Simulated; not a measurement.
The numbers below are computed, except where a source is named.
Er II, 67 electrons, occupied as [Kr] 4d10 4f14 5p6 6s1 (not the ground configuration).

Code: a radial shooting solver on a logarithmic mesh with Libxc functionals. Model: Dirac Kohn-Sham, BLYP, spin-unpolarised, spherical densities, point nucleus.

Energy parts (eV):
total: -356378.71
kinetic: 393409.72
electron-nucleus: -881613.00
Hartree: 139448.94
exchange-correlation: -7624.37

Orbitals (lengths in bohr, moments of r in powers of bohr; r(90%) holds 90 % of the orbital's charge):
| orbital | occ. | eigenvalue (eV) | r(90%) |
|---|---|---|---|
| 1s1/2 | 2 | -57321.07 | 0.0369 |
| 2s1/2 | 2 | -9626.977 | 0.134 |
| 2p1/2 | 2 | -9169.738 | 0.118 |
| 2p3/2 | 4 | -8252.301 | 0.128 |
| 3s1/2 | 2 | -2157.526 | 0.330 |
| 3p1/2 | 2 | -1956.977 | 0.323 |
| 3p3/2 | 4 | -1764.237 | 0.342 |
| 3d3/2 | 4 | -1421.430 | 0.314 |
| 3d5/2 | 6 | -1379.284 | 0.319 |
| 4s1/2 | 2 | -427.2739 | 0.732 |
| 4p1/2 | 2 | -347.2362 | 0.756 |
| 4p3/2 | 4 | -304.1233 | 0.802 |
| 4d3/2 | 4 | -172.5584 | 0.875 |
| 4d5/2 | 6 | -164.7711 | 0.892 |
| 4f5/2 | 6 | -7.8893 | 1.58 |
| 4f7/2 | 8 | -6.8951 | 1.65 |
| 5p1/2 | 2 | -37.2381 | 2.10 |
| 5p3/2 | 4 | -31.9568 | 2.27 |
| 6s1/2 | 1 | -9.3483 | 5.20 |

The highest occupied level is 4f7/2 at -6.895 eV. The density falls to 0.001 e/bohr^3 at r = 4.43 bohr.

Run time: the calculation behind this needed 0.22 s (wall time) on one thread (processor not recorded).
